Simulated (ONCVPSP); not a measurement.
# Pseudopotential generation for Re: ONCV, PBE, scalar-relativistic.

```json
{
  "Element": "Re (Z = 75)",
  "Generator": "ONCVPSP 4.0.1",
  "Type": "optimised norm-conserving Vanderbilt (ONCV)",
  "Functional": "PBE",
  "Relativity": "scalar-relativistic",
  "Frozen core": "[Kr] 4d10 4f14",
  "Valence charge": "15",
  "Reference configuration": "5s2 5p6 5d5 6s1.75 6p0.25",
  "Partial waves": "5s+6s: rc 1.75 bohr, ncon 4, nbas 7, qcut 8.2 1/bohr, 3 projectors, debl 0.6 Ha; 5p+6p: rc 2.10 bohr, ncon 3, nbas 8, qcut 6.3 1/bohr, 2 projectors; 5d: rc 1.55 bohr, ncon 3, nbas 8, qcut 5.6 1/bohr, local",
  "Local potential": "the d channel",
  "Core correction": "Teter function, fcfact 5.75, rcfact 1.5"
}
```

All-electron outer shells of the reference configuration (PBE, scalar-relativistic, ld1.x):

```csv
shell,level (eV),outermost node (bohr),outermost maximum (bohr)
4d,-255.78,0.21,0.44
5s,-85.70,0.52,0.93
5p,-47.46,0.56,1.06
4f,-42.76,–,0.41
6s,-6.25,1.24,2.54
5d,-5.78,0.62,1.41
6p,-1.55,1.48,3.61
```

(1) Estimate the cutoffs (Ha) at which the residual kinetic energy of the hardest occupied pseudo-wave falls to 1 and 0.1 mHa per electron.

(2) Does the potential have ghost states?

Results:

(1) 21 Ha and 26 Ha.

(2) No bound ghost flagged; GHOST(+) flagged for s at 484.1 eV.

Its largest configuration-test error is -15 meV (5s2 5p6 5d5 6s0 6p0). 1 of 4 tests not solved or not reliable.

Cost: the ONCVPSP run behind this needed 5 s of wall time on one thread (processor not recorded).
